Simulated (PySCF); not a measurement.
Predicted microwave data (wB97X-D/def2-SVPD in PySCF (dipole) on a GFN2-xTB geometry, gas phase) for one isomer of C5H10NPSi:

| Quantity | Value |
| --- | --- |
| Rotational constants | A = 1960, B = 977.5, C = 867.8 MHz |
| Dipole components | \|μa\| = 1.18 D, \|μb\| = 3.24 D, \|μc\| = 1.42 D |
| Inertial defect | -192.46 u·Å² |
| κ | -0.80 |

Problem. Which structure is it? (One computed conformer of each.)
A. `[CH2:1]=[C:2]([C:3]#[N:4])[CH2:5][Si@@H:6]([CH3:7])[PH2:8]` with C1–C2–C5–Si6 93°, C2–C5–Si6–C7 -171°, C5–Si6–P8–H 85° and 178°
B. `[CH:1]#[C:2][Si@@:3]([NH2:4])([PH2:5])[C:6](=[CH2:7])[CH3:8]` with C2–Si3–N4–H 81° and -59°, C2–Si3–P5–H 136° and 43°, C2–Si3–C6–C7 140°
C. `[CH3:1][C@@:2]1([C:3]#[N:4])[CH2:5][C@@H:6]1[SiH2:7][PH2:8]` with C5–C6–Si7–P8 -145°, C6–Si7–P8–H 177° and 83°

Solution. C. It is C[C@@]1(C#N)C[C@@H]1[SiH2]P, an asymmetric top, point group C1. The candidates at the same level (rigid rotor, commonest isotopes):

```tsv
SMILES	A (MHz)	B (MHz)	C (MHz)	μa (D)	μb (D)	μc (D)	Δ (u·Å²)	point group	rotor
C#C[Si@@](N)(P)C(=C)C	1354	1165	947.2	0.56	0.97	0.46	-273.58	C1	asymmetric top
C[C@@]1(C#N)C[C@@H]1[SiH2]P	1960	977.5	867.8	1.18	3.24	1.42	-192.46	C1	asymmetric top
C=C(C#N)C[Si@@H](C)P	1946	900.4	748.8	3.06	0.37	2.16	-146.04	C1	asymmetric top
```

`C=C(C#N)C[Si@@H](C)P` has C 14 % too low; `C#C[Si@@](N)(P)C(=C)C` has A 31 % too low. No structure here is proved a minimum.

Cost: 3 timed runs behind this (TDDFT wB97X-D/def2-SVPD; inputs of 18 atoms) took 3.1 to 3.8 min of wall time each, on one thread of Intel Xeon at 2.5 GHz. The hosts were shared with other jobs.
